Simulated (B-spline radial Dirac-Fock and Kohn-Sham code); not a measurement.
## Subshell cross sections of Ac⁷⁺, photon energy 10300 eV

System: actinium as Ac⁷⁺ in the configuration [Xe] 4f14 5d10 6s2 6p2.

Method: independent-particle photoionisation in a Dirac-Hartree-Slater potential with a Latter tail, all multipoles, thresholds from Dirac-Fock ΔSCF. Computed with a radial finite-basis atomic code. The asymmetry parameter β is from the dipole term alone. Kinetic energies are from the vacuum level. Open shells are spread statistically over j, without multiplet splitting.

```csv
subshell,electrons,binding (eV),kinetic (eV),σ (kb),β
3s,2,5100.2,5199.8,4.81,1.86
3p1/2,2,4753.5,5546.5,6.83,1.59
3p3/2,4,4013.3,6286.7,12.3,1.70
3d3/2,4,3462.5,6837.5,8.28,1.32
3d5/2,6,3312.0,6988.0,10.6,1.20
4s,2,1366.3,8933.7,1.44,1.87
4p1/2,2,1211.3,9088.7,1.78,1.65
4p3/2,4,1020.1,9279.9,3.06,1.76
4d3/2,4,771.0,9529.0,1.79,1.35
4d5/2,6,735.6,9564.4,2.27,1.18
4f5/2,6,406.8,9893.2,0.271,0.80
4f7/2,8,398.2,9901.8,0.326,0.76
5s,2,367.3,9932.7,0.365,1.87
5p1/2,2,306.5,9993.5,0.414,1.65
5p3/2,4,263.8,10036.2,0.694,1.77
5d3/2,4,171.7,10128.3,0.329,1.35
5d5/2,6,165.4,10134.6,0.416,1.17
6s,2,118.0,10182.0,0.0859,1.87
6p1/2,0.67,100.7,10199.3,0.0300,1.66
6p3/2,1.33,91.61,10208.4,0.0510,1.78
```

Branching ratios of the spin-orbit partners (statistical value in brackets): 3p 1.81 (2.00), 3d 1.28 (1.50), 4p 1.71 (2.00), 4d 1.27 (1.50), 4f 1.20 (1.33), 5p 1.68 (2.00), 5d 1.26 (1.50), 6p 1.70 (2.00).

Run: 9.5 s of CPU time on 1 thread of Neoverse-N1 (shared host), peak memory 0.40 GiB.
